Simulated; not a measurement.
# Energy profile

The step: CH₆BNS ([CH3][B]([NH2])[SH]) → CH₄BN ([CH3][B][NH]) + H₂S; bonds formed: S2–H4; bonds broken: B1–S2, N3–H4 (atoms numbered as in the saddle structure below).

```
10
angstrom
B 0.0099 0.2384 -0.2366
S -1.8576 -0.7116 0.4678
N -0.4390 0.5177 -1.4538
H -1.7720 -0.2322 -0.8887
C 1.1412 0.2821 0.8268
H -1.4946 -1.9660 0.1513
H 0.1240 0.9869 -2.1510
H 2.0251 0.7784 0.4165
H 1.4346 -0.7213 1.1469
H 0.8284 0.8276 1.7210
```

Electronic energies by CCSD(T) at an estimated basis limit (MP2 extrapolated from triple and quadruple zeta, plus CCSD(T) − MP2 in triple zeta), on PBE0-D4/def2-TZVP structures; CH6BNS, singlet; no counterpoise correction. Computed with an electronic-structure code (basis: def2-TZVPP and def2-QZVPP); correlated methods freeze the cores. Extrapolation: Hartree–Fock as exp(−7.88 √X), correlation as X^−2.97.

Question: Give the profile in kJ/mol, counted from the start structure. (Judge from chemistry; the value comes from the calculation.)

Answer: By the calculation:
```tsv
point	kJ/mol
start structure	0.0
saddle	273.5
end structure	185.7
separated: CH4BN (linked as [CH3][B][NH]; B1, N3, C5, H7, H8, H9, H10; singlet) + H2S (S2, H4, H6; singlet)	196.3
```

No T1 diagnostic of these runs exceeds 0.014.

For scale, one of the runs: CCSD(T)/def2-TZVPP, 219 basis functions, launched by `dft run in.yaml --threads 4 --pin off --events-out ev --progress --plain --max-ram 9574MiB`. The run took 36 s on 4 CPU threads of an Intel Xeon Platinum 8488C (shared host), with 3.4 GiB of host memory at its peak.
